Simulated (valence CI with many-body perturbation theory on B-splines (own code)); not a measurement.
## Which ion has this spectrum?

A relativistic CI+MBPT calculation for an atom or ion with 7 electrons gives these levels (Ry):

```csv
J,Parity,E,g
3/2,odd,0.0,1.25
3/2,odd,953.8,1.39
5/2,odd,954.5,1.10
1/2,odd,963.4,0.51
5/2,even,996.9,1.37
1/2,even,1012.5,1.86
3/2,even,1012.9,1.12
1/2,even,1452.4,1.94
1/2,odd,1465.7,0.60
3/2,odd,1747.3,1.29
3/2,even,1758.2,0.76
5/2,even,1812.4,1.16
3/2,odd,1924.6,1.24
3/2,even,1958.2,1.55
```

The energies are calculated, and their last digits are not significant.

Problem. Which is it?
A. Cn105+
B. Lv109+
C. Mc108+
D. Nh106+

Solution. C. Mc108+, ground level (2s^2 2p1/2^2 2p3/2) J=3/2.

Timing: the calculation behind this took 1.7 min (wall time) on one thread of Intel Xeon Platinum 8488C (Sapphire Rapids). The host was shared, so the time is rough.
